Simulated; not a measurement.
Cost and result for the atomization energy of `P[SiH2]CCl` (10 atoms, 9 bonds).

```xyz
10

P     0.028    2.025   -0.809
Si   -0.903    0.152    0.014
C     0.337   -1.171    0.540
Cl    1.309   -1.708   -0.856
H     0.957    1.305   -1.606
H     0.927    2.154    0.285
H    -1.800   -0.427   -1.018
H    -1.707    0.521    1.213
H     1.027   -0.800    1.298
H    -0.174   -2.049    0.939
```

Charge 0, multiplicity 1. The structure was optimised at the PBE0-D4/def2-TZVP level. It is one conformer, not always the lowest. Program: an electronic-structure code. All runs use 2 threads of an Arm Neoverse V1 on a shared host. Times are those of one run each, without the atoms' runs, and a repeat can differ threefold. Electronic energies, without spin–orbit coupling; frozen cores. CCSD(T)/CBS adds CCSD(T) − MP2 in def2-TZVPP to the MP2 limit, and its time is that of the two runs behind it. T1 = 0.012. B3LYP takes the VWN-RPA correlation (the form of Gaussian; ORCA's B3LYP/G). HSE06 is the plane-wave form, built on full-range PBE exchange.

CCSD(T)/CBS is a level of theory with its own doubt, some kJ/mol a heavy atom from the limit and from the frozen cores, so smaller differences don't rank the functionals.

| level | functions | wall time | atomization (kcal/mol) | difference from CCSD(T)/CBS | per bond |
| --- | --- | --- | --- | --- | --- |
| CCSD(T)/def2-SVP | 98 | 4 s | 682.0 | -55.3 | -6.1 |
| PBE-D4/def2-TZVPP (with forces) | 241 | 4.2 s | 743.4 | 6.1 | 0.7 |
| HSE06-D4/def2-TZVPP | 241 | 6 s | 736.9 | -0.4 | 0.0 |
| CAM-B3LYP-D4/def2-TZVPP | 241 | 6 s | 738.6 | 1.3 | 0.1 |
| r2SCAN-D4/def2-TZVPP (with forces) | 241 | 8 s | 738.3 | 1.0 | 0.1 |
| B3LYP-D4/def2-TZVPP (with forces) | 241 | 8.5 s | 738.0 | 0.7 | 0.1 |
| r2SCANh-D4/def2-TZVPP | 241 | 9 s | 735.3 | -2.0 | -0.2 |
| B2PLYP/def2-TZVPP | 241 | 9 s | 725.6 | -11.7 | -1.3 |
| PBE-QIDH/def2-TZVPP | 241 | 9.5 s | 730.0 | -7.3 | -0.8 |
| ωB97M-V/def2-TZVPP (with forces) | 241 | 20 s | 742.7 | 5.4 | 0.6 |
| MP2/def2-QZVPP | 447 | 31 s | 728.1 | -9.2 | -1.0 |
| CCSD(T)/def2-TZVPP | 241 | 7 min | 715.7 | -21.6 | -2.4 |
| CCSD(T)/CBS(def2) | – | 7.5 min | 737.3 | 0.0 | 0.0 |

From PBE to PBE0 (25 % exact exchange), in def2-TZVPP and without D4, the atomization energy moves by −6.1 kcal/mol: exact exchange takes away binding that semilocal exchange gives to molecules. In def2-TZVPP, CCSD(T) changes the Hartree–Fock value by +179.0 kcal/mol (the triples alone add +10.0 kcal/mol) and MP2 changes it by +178.7 kcal/mol; breaking electron pairs costs correlation energy, which Hartree–Fock lacks. At CCSD(T), def2-SVP lies −55.3 kcal/mol from the extrapolated value and def2-TZVPP −21.6 kcal/mol: correlation converges slowly with the basis, and small sets miss more of it in the bonded molecule than in its fragments.
